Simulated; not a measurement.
Mulliken charges of CH3F2OSi, SMILES `CO[Si](F)F` radical from ωB97M-V/def2-TZVPP (PBE0-D4/def2-TZVP geometry).

```json
{"atom": "C1", "x (Å)": "-0.473", "y (Å)": "-0.483", "z (Å)": "0.988", "charge (e)": "-0.177"}
{"atom": "O2", "x (Å)": "-0.339", "y (Å)": "-0.405", "z (Å)": "-0.419", "charge (e)": "-0.299"}
{"atom": "Si3", "x (Å)": "0.892", "y (Å)": "0.257", "z (Å)": "-1.237", "charge (e)": "0.650"}
{"atom": "F4", "x (Å)": "0.417", "y (Å)": "0.364", "z (Å)": "-2.746", "charge (e)": "-0.271"}
{"atom": "F5", "x (Å)": "1.166", "y (Å)": "1.738", "z (Å)": "-0.713", "charge (e)": "-0.283"}
{"atom": "H6", "x (Å)": "-0.300", "y (Å)": "0.489", "z (Å)": "1.459", "charge (e)": "0.127"}
{"atom": "H7", "x (Å)": "-1.492", "y (Å)": "-0.803", "z (Å)": "1.204", "charge (e)": "0.130"}
{"atom": "H8", "x (Å)": "0.222", "y (Å)": "-1.214", "z (Å)": "1.407", "charge (e)": "0.122"}
```

Question: By hand: the dipole of these point charges (1 e Å = 4.8032 D).

Answer: Σ q r = (0.117, -0.407, 0.606) e Å, of length 0.739 e Å = 3.55 D.

Question: How does the dipole of the full density compare? (Best estimate.)

Answer: the program gave: (0.019, -0.230, 0.463) e Å, 2.48 D; the point charges give 1.43 times that, at 10° from its direction.

Point charges leave out the atoms' own dipoles, such as those of lone pairs, and Mulliken's split depends on the basis, so the two needn't agree.

Wall-clock times of runs on this molecule (8 atoms): PBE0-D4/def2-TZVPP single point, 2.7 s; B97M-V/def2-TZVPP single point, 7.5 s; wB97M-V/def2-TZVPP single point, 8.5 s; PBE0-D4/def2-TZVP relaxation, 33 s; PBE0-D4/def2-TZVP vibrational analysis, 75 s. They ran on 4 threads of AMD EPYC 7B13. The hosts were shared, and the program was a development build.
